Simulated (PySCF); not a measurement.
**Finite-field polarisability of Rb⁻ (rubidium, charge -1)**

[Kr] 5s2, closed-shell 1S. All numbers are calculated (PySCF 2.14, the spin-free X2C one-electron Hamiltonian (Gaussian nucleus), in aug-cc-pVQZ-X2C). Frozen: [Kr]. Energy changes in a uniform field (μhartree):

```tsv
axis	F (au)	HF	MP2	CCSD	CCSD(T)
x	0.00028	-101.038	-87.302	-79.622	-79.622
x	0.00056	-408.971	-356.460	-323.535	-323.535
```

(1) Derive α along x at CCSD(T) from the two fields.

(2) And the mean polarisability at each level?

The polarisability of an anion needs two sets of diffuse s and p functions; this basis lacks them, so these values show the method and not the converged property.

Answers

(1) With ΔE = −αF²/2 − γF⁴/24, α = −(16 ΔE(F) − ΔE(2F))/(6F²) = 2020 bohr³.

(2) HF 2567, MP2 2212, CCSD 2020, CCSD(T) 2020 bohr³.
